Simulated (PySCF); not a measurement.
Species: CH₉NSSi₂.
Bonds: C1–S2, S2–Si3, Si3–Si4, Si4–N5. Hydrogens: H6, H7, H8 on C1; H9, H10 on Si3; H11, H12 on Si4; H13, H14 on N5.

The same species was optimised twice, with GFN2-xTB and with PBE0-D3(BJ)/def2-SVP (PySCF), and the same property calculations (PySCF, gas phase) were run on both structures.

```csv
coordinate,GFN2-xTB,PBE0-D3(BJ)/def2-SVP,change
Si3–Si4 (Å),2.296,2.345,+0.049
Si3–H10 (Å),1.468,1.499,+0.031
Si3–H9 (Å),1.472,1.502,+0.030
Si4–H12 (Å),1.465,1.495,+0.030
Si4–H11 (Å),1.475,1.504,+0.029
C1–H8 (Å),1.085,1.099,+0.014
C1–H6 (Å),1.086,1.099,+0.013
C1–H7 (Å),1.086,1.099,+0.013
Si4–N5 (Å),1.725,1.736,+0.011
S2–Si3 (Å),2.153,2.145,-0.008
N5–H14 (Å),1.007,1.015,+0.008
N5–H13 (Å),1.007,1.014,+0.007
C1–S2 (Å),1.815,1.822,+0.007
Si4–Si3–H9 (°),117.5,110.5,-7.0
S2–Si3–H10 (°),104.1,110.8,+6.7
Si4–Si3–H10 (°),117.8,111.3,-6.5
S2–Si3–H9 (°),104.4,110.7,+6.3
Si3–Si4–H11 (°),113.8,108.2,-5.6
Si3–Si4–H12 (°),115.3,110.2,-5.1
Si3–Si4–N5 (°),102.4,107.0,+4.6
N5–Si4–H12 (°),103.6,107.7,+4.1
C1–S2–Si3–Si4 (°),-177,-178,-1
S2–Si3–Si4–N5 (°),-177,-170,+7
```

Rotational constants: A = 7563, B = 973.4, C = 885.8 MHz (GFN2-xTB) against A = 7606, B = 941.6, C = 863.0 MHz (PBE0-D3(BJ)/def2-SVP).

On the GFN2-xTB structure: HOMO (eV) -6.63 [PBE0/pcSseg-1]; LUMO (eV) -0.61 [PBE0/pcSseg-1]; dipole (D) 2.09 [PBE0/pcSseg-1]; GIAO shielding of C1 (ppm) 167.8 [PBE0/pcSseg-1]; GIAO shielding of S2 (ppm) 738.2 [PBE0/pcSseg-1]; GIAO shielding of Si3 (ppm) 400.4 [PBE0/pcSseg-1]; GIAO shielding of Si4 (ppm) 401.1 [PBE0/pcSseg-1]; GIAO shielding of N5 (ppm) 269.3 [PBE0/pcSseg-1].

Problem. What do these properties become on the PBE0-D3(BJ)/def2-SVP structure?

Solution. 
```tsv
property	level	on GFN2-xTB	on PBE0-D3(BJ)/def2-SVP	change
HOMO (eV)	PBE0/pcSseg-1	-6.63	-6.83	-0.20
LUMO (eV)	PBE0/pcSseg-1	-0.61	-0.30	+0.31
dipole (D)	PBE0/pcSseg-1	2.09	1.78	-0.31
energy, GFN2-xTB geometry as zero (kcal/mol)	PBE0/pcSseg-1	0.0	-4.1	-4.1
GIAO shielding of C1 (ppm)	PBE0/pcSseg-1	167.8	166.5	-1.3
GIAO shielding of S2 (ppm)	PBE0/pcSseg-1	738.2	726.0	-12.2
GIAO shielding of Si3 (ppm)	PBE0/pcSseg-1	400.4	398.5	-1.9
GIAO shielding of Si4 (ppm)	PBE0/pcSseg-1	401.1	400.6	-0.5
GIAO shielding of N5 (ppm)	PBE0/pcSseg-1	269.3	268.9	-0.4
```

The heavy atoms differ by 0.082 Å rms after alignment. Among all bonds Si3–Si4 changes most (+0.049 Å). Changes are differences of the printed values. Neither structure is proved a minimum here.

Shape of the structure used: `[CH3:1][S:2][SiH2:3][SiH2:4][NH2:5]`: C1–S2–Si3–Si4 -178°, S2–Si3–Si4–N5 -170°, H–N5–Si4–Si3 55°, H–N5–Si4–Si3 -165°.

Wall-clock times with 14 atoms in the input: PBE0/pcSseg-1 NMR shielding (2 runs), 14 to 32 s each; PBE0-D3(BJ)/def2-SVP geometry optimisation, 53 s. They ran on one thread of Arm Neoverse V1 or Intel Xeon Platinum 8259CL. Each time covers all that its run computed. The hosts were shared with other jobs, which can slow a run.
